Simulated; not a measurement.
Results of a calculation; reference values are marked as such.
All-electron atom: Md75+ in [Ar] 3d8 (the NIST ground configuration).

Level of theory: scalar-relativistic Kohn-Sham, LDA (Slater exchange, VWN5 correlation), spin-polarised, spherical densities, finite nucleus; open shells are filled with parallel spins first (spin-orbit coupling, left out, can overturn this in heavy ions); Fermi nuclear charge, rms radius 5.89 fm (estimated from 0.836 A^(1/3) + 0.57 fm) (a radial shooting solver on a logarithmic mesh with Libxc functionals).

Energy parts (eV):
part                       energy
total                  -807669.48
kinetic                1023114.98
electron-nucleus      -1922138.24
Hartree                 100183.86
exchange-correlation     -8830.07

Orbitals (lengths in bohr, moments of r in powers of bohr; r(max) is where P^2 peaks; r(90%) holds 90 % of the orbital's charge):
| orbital | occ. | eigenvalue (eV) | r(max) | r(90%) | <r^4> |
|---|---|---|---|---|---|
| 1s up | 1 | -151775.9 | 0.006782 | 0.0221 | 1.172e-07 |
| 1s down | 1 | -151775.5 | 0.006782 | 0.0221 | 1.172e-07 |
| 2s up | 1 | -33898.78 | 0.04151 | 0.0775 | 0.00001504 |
| 2s down | 1 | -33887.08 | 0.04150 | 0.0775 | 0.00001503 |
| 2p up | 3 | -28245.71 | 0.03651 | 0.0775 | 0.00001511 |
| 2p down | 3 | -28235.00 | 0.03650 | 0.0775 | 0.00001509 |
| 3s up | 1 | -12524.29 | 0.1167 | 0.183 | 0.0004766 |
| 3s down | 1 | -12509.21 | 0.1168 | 0.183 | 0.0004774 |
| 3p up | 3 | -10951.70 | 0.1211 | 0.194 | 0.0005868 |
| 3p down | 3 | -10937.43 | 0.1211 | 0.194 | 0.0005881 |
| 3d up | 5 | -9871.763 | 0.09858 | 0.180 | 0.0004311 |
| 3d down | 3 | -9854.446 | 0.09863 | 0.180 | 0.0004326 |

The highest occupied level is 3d down at -9854.4 eV. Summed over all electrons, <r^2> = 0.3040 bohr^2, which gives a Langevin (diamagnetic) susceptibility term of -0.241 x 10^-6 cm^3/mol. For comparison, the ionisation energy in NIST's Atomic Spectra Database is 9810 eV (theoretical). In exact Kohn-Sham theory the highest level is minus the ionisation energy, but local and semilocal functionals leave it too shallow, through self-interaction and a potential that decays too fast; potentials with the right tail come closer.

Run time: the run behind this took 0.13 s of wall time on one thread (processor not recorded).
